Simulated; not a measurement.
Results of a calculation; reference values are marked as such.
Cf, configuration [Hg] 5f10 6p5 7s2 6d1 (not the ground configuration). Level of theory: scalar-relativistic Kohn-Sham, BLYP, spin-polarised, spherical densities, finite nucleus; open shells are filled with parallel spins first (spin-orbit coupling, left out, can overturn this in heavy ions); Fermi nuclear charge, rms radius 5.84 fm (estimated from 0.836 A^(1/3) + 0.57 fm) (a radial shooting solver on a logarithmic mesh with Libxc functionals).

X-ray form factor f0, the Fourier transform of the density (f0(0) = 98):

sin(theta)/lambda (1/angstrom),f0 (electrons)
0.05,96.373
0.1,92.523
0.15,87.924
0.2,83.194
0.25,78.513
0.3,74.003
0.4,65.873
0.5,59.100
0.6,53.493
0.8,44.759
1,38.259
1.25,32.031
1.5,27.004
2,19.534

Run time: the calculation behind this needed 0.38 s on one thread (processor not recorded).
